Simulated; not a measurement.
Gas-phase electronic energies from the program, PBE0-D4/def2-TZVP geometries. CCSD(T)/CBS adds triple-zeta CCSD(T) − MP2 to the extrapolated MP2 energy (def2 sets, frozen cores). Functionals use def2-TZVPP. B3LYP here is the variant with VWN-RPA as its local correlation; programs differ in this. One conformer a species, not always the lowest.

Reaction (ligand exchange at the Si–N bond): `C=CN([SiH3])[SiH2]Cl` + `N[SiH](N)Cl` → `N[SiH](Cl)N[SiH3]` + `C=CN[SiH2]Cl`

`C=CN([SiH3])[SiH2]Cl`:

```xyz
14

C     0.803   -2.020   -0.481
C     0.794   -0.953    0.318
N     0.012    0.197    0.165
Si    0.145    1.496    1.333
Si   -1.052    0.245   -1.202
Cl   -2.032    2.048   -1.119
H     1.456   -2.851   -0.257
H     0.182   -2.113   -1.366
H     1.447   -0.938    1.186
H     1.159    1.035    2.316
H    -1.144    1.741    2.027
H     0.602    2.756    0.700
H    -0.305    0.187   -2.478
H    -2.067   -0.831   -1.141
```

`N[SiH](N)Cl`:

Z-matrix (Å, degrees):
```
Si
N 1 1.697
Cl 1 2.073 2 116.7
N 1 1.699 2 107.9 3 116.3
H 1 1.482 2 105.8 3 -115.6
H 2 1.007 1 120.2 3 82.6
H 2 1.008 1 120.5 3 -65.1
H 4 1.005 1 121.2 2 -154.5
H 4 1.006 1 120.9 2 52.5
```

`N[SiH](Cl)N[SiH3]`:

Cartesian coordinates in Å:
```
N -1.612 -0.569 1.590
Si -1.042 -0.411 -0.002
Cl -0.245 -2.123 -0.857
N 0.251 0.701 -0.035
Si 1.738 0.654 -0.928
H -0.983 -0.798 2.343
H -2.537 -0.929 1.758
H -2.221 -0.077 -0.830
H 0.104 1.539 0.510
H 2.678 -0.374 -0.413
H 1.505 0.394 -2.371
H 2.362 1.994 -0.765
```

`C=CN[SiH2]Cl`:

```xyz
11

C     0.673    0.692   -1.945
C    -0.080    0.379   -0.894
N     0.285   -0.449    0.157
Si   -0.581   -0.633    1.622
Cl   -0.248    0.877    2.987
H     0.281    1.331   -2.723
H     1.686    0.322   -2.058
H    -1.090    0.772   -0.812
H     1.229   -0.804    0.099
H    -0.129   -1.889    2.255
H    -2.025   -0.599    1.312
```

```csv
level,ΔE (kcal/mol)
B3LYP-D4,-4.6
HF/CBS(def2),-7.1
```

Q: What does CCSD(T)/CBS give? (Estimate.)

A: Computed: -3.6 kcal/mol. The listed levels differ from it by -1.0, -3.5 kcal/mol.

Largest T1 diagnostic among the species: 0.011.

The D4 term adds +1.8 kcal/mol with B3LYP and +0.9 kcal/mol with PBE0; it sums over pairs of atoms, weighted by their polarisabilities, and B3LYP, whose exchange is more repulsive, gets the larger term. In def2-TZVPP, CCSD(T) changes the Hartree–Fock value by +3.4 kcal/mol (the triples alone add +0.5 kcal/mol) and MP2 changes it by +3.9 kcal/mol.

CCSD(T)/CBS has its own doubt, a few kJ/mol and more with outer-core shells, so smaller differences from it don't rank the levels.

Wall-clock times of runs on species here (9 to 14 atoms): PBE0-D4/def2-TZVPP single point (4 runs), 1.7 to 5.5 s each on 2 to 4 threads, plus one NVIDIA H100 GPU for one of the runs; B3LYP-D4/def2-TZVPP single point (4 runs), 2.4 to 7.5 s each on 2 to 4 threads, plus one NVIDIA H100 GPU for one of the runs; PBE0-D4/def2-TZVP relaxation (4 runs), 18 to 90 s each on 2 to 4 threads, plus one NVIDIA H100 GPU for one of the runs; CCSD(T)/def2-TZVPP single point (4 runs), 16 s to 3.3 min each on 2 to 4 threads, plus one NVIDIA H100 GPU for one of the runs; PBE0-D4/def2-TZVP vibrational analysis (2 runs), 85 s to 2.4 min each on 2 to 4 threads. They ran on AMD EPYC 7R13 or AMD EPYC 7R43 (where recorded). Some hosts and some GPUs were shared, so the times are rough. The program was a development build.
